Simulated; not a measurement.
BrClFHSn (`[F][SnH]([Cl])[Br]`). Charge 0, multiplicity 1. Sn takes the def2 core potential.

```xyz
5

F    -1.293    0.784   -1.136
Sn    0.007    0.138    0.094
Cl    1.890   -0.232   -1.166
Br   -0.846   -1.996    0.913
H     0.242    1.306    1.295
```

What are the harmonic wavenumbers in cm⁻¹ at PBE0-D4/def2-TZVP (finite differences of forces, unscaled)? (Best estimate.)

The calculation gave: 93, 135, 151, 275, 392, 543, 549, 642, 2000.

Is this a minimum?

Yes, all 9 modes are real.

Give the ideal-gas thermochemistry at 298.15 K and 1 bar (rigid rotor, harmonic oscillator; point group C1, symmetry number 1).

Zero-point energy 28.6 kJ/mol; H(298) − E = 47.3 kJ/mol; entropy 355.3 J/(mol·K), of which translation 177.9, rotation 122.2, vibration 55.2; G(298) − E = -58.6 kJ/mol. Modes under 100 cm⁻¹ are hindered rotations or soft bends, so the harmonic entropy is rough.

And at 400, 500, 600, 800 and 1000 K?


```csv
T (K),H − E (kJ/mol),S (J/mol/K),G − E (kJ/mol)
400,56.2,381.0,-96.2
500,65.5,401.6,-135.3
600,75.0,419.0,-176.4
800,94.7,447.3,-263.1
1000,115.0,469.9,-354.9
```

Wall times of runs on this molecule (5 atoms): PBE0-D4/def2-TZVP relaxation, 32 s; PBE0-D4/def2-TZVP vibrational analysis, 2 min. They ran on 4 threads of Arm Neoverse N1. The hosts were shared, and the program was a development build.
